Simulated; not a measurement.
Reactions of C₂H₇NOSi (`C[SiH2]C(N)=O`).

Computed with an electronic-structure code on PBE0-D4/def2-TZVP structures; ΔE is electronic, products minus reactants. CCSD(T)/CBS adds triple-zeta CCSD(T) − MP2 to the extrapolated MP2 energy (def2 sets, frozen cores). This one scheme is used for every species, atoms too. Open shells (•) are unrestricted, without spin–orbit coupling. Spin–orbit coupling would lower the free atoms: a little for C, O, Si. Each species was taken in one conformer, which may not be the lowest.

```json
{"reaction": "`C[SiH2]C(N)=O` + PH₃ → `C[SiH2]P` + `NC=O`", "CCSD(T)/CBS(def2) (eV)": "?"}
{"reaction": "`C[SiH2]C(N)=O` → `[CH2]` (triplet) + `NC(=O)[SiH3]`", "CCSD(T)/CBS(def2) (eV)": "5.00"}
{"reaction": "`C[SiH2]C(N)=O` + H₂ → `C[SiH2]C=O` + NH₃", "CCSD(T)/CBS(def2) (eV)": "?"}
{"reaction": "`C[SiH2]C(N)=O` → `C[Si@H]1O[C@@H]1N`", "CCSD(T)/CBS(def2) (eV)": "0.50"}
{"reaction": "`C[SiH2]C(N)=O` + `[OH][Al]([F])[SH]` → `C[O][Al]([F])[SH]` + `NC(=O)[SiH3]`", "CCSD(T)/CBS(def2) (eV)": "1.11"}
{"reaction": "`C[SiH2]C(N)=O` + `CC(C)(C)S` → `CSC(C)(C)C` + `NC(=O)[SiH3]`", "CCSD(T)/CBS(def2) (eV)": "0.55"}
{"reaction": "`C[SiH2]C(N)=O` + HCl → `NC(=O)[SiH2]Cl` + CH₄", "CCSD(T)/CBS(def2) (eV)": "-1.08"}
{"reaction": "`C[SiH2]C(N)=O` → 2 C• + 7 H• + N• + O• + Si•", "CCSD(T)/CBS(def2) (eV)": "46.79"}
{"reaction": "`C[SiH2]C(N)=O` + `BC#C` → `C#CB[SiH2]C` + `NC=O`", "CCSD(T)/CBS(def2) (eV)": "?"}
{"reaction": "`C[SiH2]C(N)=O` → `C/C(O)=N\\[SiH3]`", "CCSD(T)/CBS(def2) (eV)": "0.04"}
```

Problem. Fill in the missing values. (Estimate.)

Solution. Computed: `C[SiH2]C(N)=O` + PH₃ → `C[SiH2]P` + `NC=O`: -0.33 eV; `C[SiH2]C(N)=O` + H₂ → `C[SiH2]C=O` + NH₃: +0.23 eV; `C[SiH2]C(N)=O` + `BC#C` → `C#CB[SiH2]C` + `NC=O`: +0.03 eV.

Largest T1 diagnostic: 0.016, for `NC(=O)[SiH3]`.

Wall-clock times of runs on species here (2 to 18 atoms): PBE0-D4/def2-TZVP relaxation (20 runs), 0.15 s to 2.1 min each on 2 to 4 threads, plus one NVIDIA H100 GPU for 2 of the runs; PBE0-D4/def2-TZVP vibrational analysis (14 runs), 0.15 s to 5.1 min each on 2 to 4 threads. They ran on various AMD EPYC, Arm Neoverse and Intel Xeon processors (where recorded). Some hosts and some GPUs were shared, so the times are rough. The program was a development build.
